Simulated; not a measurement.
Reactions of C3H6AlFO (`COC(F)=[CH][AlH2]`).

Computed with an electronic-structure code on PBE0-D4/def2-TZVP structures; ΔE is electronic, products minus reactants. CBS: MP2 limit from def2 TZ/QZ plus the TZ coupled-cluster correction, frozen cores. This one scheme is used for every species, atoms too. Double bonds are as drawn, so ΔE can hold a change between cis and trans. DFT in def2-TZVPP. B3LYP here is the variant with VWN-RPA as its local correlation; programs differ in this. Open shells (•) are unrestricted, without spin–orbit coupling. Spin–orbit coupling would lower the free atoms: a little for Al, C, F, O. Each species was taken in one conformer, which may not be the lowest. Close contacts that the SMILES don't draw, and that count in the energies: Cl···Al 2.57 Å in `O[Si](F)([AlH2])CCl`.

```json
{"reaction": "`CO/C(F)=[CH]/[AlH2]` + `CC(=N)F` → `N=[C](F)[AlH2]` + `C/C=C(\\F)OC`", "CCSD(T)/CBS(def2) (kJ/mol)": "?"}
{"reaction": "`CO/C(F)=[CH]/[AlH2]` + `F[CH2][AlH2]` → `[AlH2][CH2][AlH2]` + `CO/C(F)=C/F`", "CCSD(T)/CBS(def2) (kJ/mol)": "-7"}
{"reaction": "`CO/C(F)=[CH]/[AlH2]` → `C[C](=O)[Al]([CH3])[F]`", "CCSD(T)/CBS(def2) (kJ/mol)": "-330"}
{"reaction": "`CO/C(F)=[CH]/[AlH2]` + H–F → `FC(F)=[CH][AlH2]` + CH₃OH", "CCSD(T)/CBS(def2) (kJ/mol)": "31"}
{"reaction": "`CO/C(F)=[CH]/[AlH2]` → Al• + 3 C• + F• + 6 H• + O•", "CCSD(T)/CBS(def2) (kJ/mol)": "4483"}
{"reaction": "`CO/C(F)=[CH]/[AlH2]` + H₂ → `F/C=[CH]/[AlH2]` + CH₃OH", "CCSD(T)/CBS(def2) (kJ/mol)": "?"}
{"reaction": "`CO/C(F)=[CH]/[AlH2]` + `O[Si](F)(F)CCl` → `O[Si](F)([AlH2])CCl` + `CO/C(F)=C/F`", "CCSD(T)/CBS(def2) (kJ/mol)": "295"}
{"reaction": "`CO/C(F)=[CH]/[AlH2]` + `N#CCF` → `N#C[CH2][AlH2]` + `CO/C(F)=C/F`", "CCSD(T)/CBS(def2) (kJ/mol)": "?"}
{"reaction": "`CO/C(F)=[CH]/[AlH2]` + CH₄ → `C/C=C(\\F)OC` + `[AlH3]`", "CCSD(T)/CBS(def2) (kJ/mol)": "78"}
{"reaction": "`CO/C(F)=[CH]/[AlH2]` + `FB(F)[SiH3]` → `F[B]([AlH2])[SiH3]` + `CO/C(F)=C/F`", "CCSD(T)/CBS(def2) (kJ/mol)": "347"}
```

(1) Fill in the missing values. (Best estimate.)

Largest T1 diagnostic: 0.018, for Al•.

Results:

(1) Computed: `CO/C(F)=[CH]/[AlH2]` + `CC(=N)F` → `N=[C](F)[AlH2]` + `C/C=C(\F)OC`: +50.6 kJ/mol; `CO/C(F)=[CH]/[AlH2]` + H₂ → `F/C=[CH]/[AlH2]` + CH₃OH: -48.7 kJ/mol; `CO/C(F)=[CH]/[AlH2]` + `N#CCF` → `N#C[CH2][AlH2]` + `CO/C(F)=C/F`: +18.1 kJ/mol.

Wall-clock times of runs on species here (2 to 13 atoms): PBE0-D4/def2-TZVPP single point (21 runs), 0.05 to 6 s each; PBE0-D4/def2-TZVP relaxation (21 runs), 0.15 to 95 s each; CCSD(T)/def2-TZVPP single point (21 runs), 0.1 s to 8.5 min each; PBE0-D4/def2-TZVP vibrational analysis (17 runs), 0.15 s to 4.8 min each. They ran on 2 to 4 threads of various Arm Neoverse processors (where recorded). Some hosts were shared with other jobs. The program was a development build.
